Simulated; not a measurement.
Consider the ligand exchange at a B–N bond: `BNC(=O)S` + `C=CCN` → `BNCC=C` + `NC(=O)S`.

Calculated with an electronic-structure code (gas phase, PBE0-D4/def2-TZVP geometries, no zero-point term in ΔE). CBS: MP2 limit from def2 TZ/QZ plus the TZ coupled-cluster correction, frozen cores. Functionals use def2-TZVPP. B3LYP here is the variant with VWN-RPA as its local correlation; programs differ in this. HSE06 is defined as in plane-wave codes. One conformer a species, not always the lowest.

`BNC(=O)S`:

Z-matrix (Å, degrees):
```
B
N 1 1.411
H 1 1.193 2 116.8
H 1 1.187 2 119.5 3 -180.0
C 2 1.392 1 125.6 3 180.0
H 2 1.010 1 119.8 3 0.1
S 5 1.790 2 111.3 1 -179.6
O 5 1.194 2 125.0 1 0.4
H 7 1.340 5 93.2 2 -179.9
```

`C=CCN`:

```xyz
11

C     1.428   -0.496   -1.085
C     0.530    0.298   -0.525
C    -0.238   -0.018    0.715
N    -1.675    0.074    0.474
H     1.971   -0.202   -1.977
H     1.656   -1.473   -0.670
H     0.325    1.270   -0.974
H     0.110    0.655    1.518
H    -0.005   -1.038    1.033
H    -2.185   -0.078    1.336
H    -1.916    1.006    0.155
```

`BNCC=C`:

Z-matrix (Å, degrees):
```
C
N 1 1.450
C 1 1.495 2 112.1
H 1 1.096 2 110.6 3 122.4
H 1 1.094 2 107.0 3 -120.9
B 2 1.384 1 127.0 3 118.4
H 2 1.009 1 113.2 3 -59.7
C 3 1.325 1 124.2 2 121.5
H 3 1.088 1 115.7 2 -57.7
H 6 1.197 2 118.8 1 -179.1
H 6 1.198 2 118.8 1 0.9
H 8 1.084 3 121.8 1 179.8
H 8 1.086 3 121.3 1 0.3
```

`NC(=O)S`:

Z-matrix (Å, degrees):
```
N
C 1 1.357
H 1 1.003 2 121.6
H 1 1.007 2 115.9 3 155.6
O 2 1.202 1 124.3 3 -164.2
S 2 1.794 1 116.6 3 17.0
H 6 1.343 2 98.6 1 5.4
```

```
             level  ΔE (kJ/mol)  difference from CCSD(T)/CBS
       LDA (SPW92)        -49.0                        -12.9
         revPBE-D4        -39.7                         -3.6
        r2SCAN0-D4        -39.3                         -3.2
          HSE06-D4        -40.6                         -4.5
           ωB97M-V        -39.0                         -2.9
               PBE        -42.2                         -6.1
            revPBE        -40.0                         -3.9
              PBE0        -40.6                         -4.5
             B3LYP        -40.0                         -3.9
           r2SCANh        -39.5                         -3.4
           r2SCAN0        -39.3                         -3.2
             BHLYP        -38.0                         -1.9
     HF/def2-TZVPP        -32.0                          4.1
   CCSD/def2-TZVPP        -34.2                          1.9
     HF/def2-QZVPP        -32.1                          4.0
SCS-MP2/def2-QZVPP        -35.5                          0.6
       CCSD(T)/CBS        -36.1                            0
```

Largest T1 diagnostic among the species: 0.016.

Leaving LDA and LC-ωPBE aside and taking each functional with its dispersion term where it has one, the values, not all of them listed here, spread over 4.6 kJ/mol, from PBE-D4 to B97M-V. LDA lies −6.8 kJ/mol from PBE without D4.

CCSD(T)/CBS has its own doubt, a few kJ/mol and more with outer-core shells, so smaller differences from it don't rank the levels.

Wall times of runs on species here (7 to 13 atoms): revPBE-D4/def2-TZVPP single point (4 runs), 1.4 to 1.9 s each on 2 to 4 threads; LC-wPBE/def2-TZVPP single point (3 runs), 1.8 to 2.5 s each on 2 to 4 threads; HSE06-D4/def2-TZVPP single point, 2.4 s on 2 threads; wB97M-V/def2-TZVPP single point (4 runs), 7 to 11 s each on 2 to 4 threads; PBE0-D4/def2-TZVP relaxation (4 runs), 14 to 24 s each on 2 to 4 threads; PBE0-D4/def2-TZVP vibrational analysis (4 runs), 62 s to 2.8 min each on 2 to 4 threads. They ran on various Arm Neoverse and Intel Xeon processors (where recorded). Some hosts were shared with other jobs. The program was a development build.
